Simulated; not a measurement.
Input:

Input:
```yaml
crystal:
  periodic: [false, false, false]
  atoms:
    - {symbol: Rb, position_ang: [-0.00000000, -0.00000000, -0.90239267]}
    - {symbol: Cl, position_ang: [0.00000000, 0.00000000, 1.96403109]}
basis:
  gaussian:
    orbitals: def2-TZVPD
hamiltonian:
  xc: {name: B3LYP}
magnetization: {spin_polarized: true, initial_magnetization: 2}
```

Q: Which total energy does the run end on?

A: -484.24968 Eh (B3LYP/def2-TZVPD). The basis has 79 functions.

This state (charge 0, triplet) is run at the relaxed geometry of the species with charge 0 and multiplicity 1, and is a spin state other than that species' own.
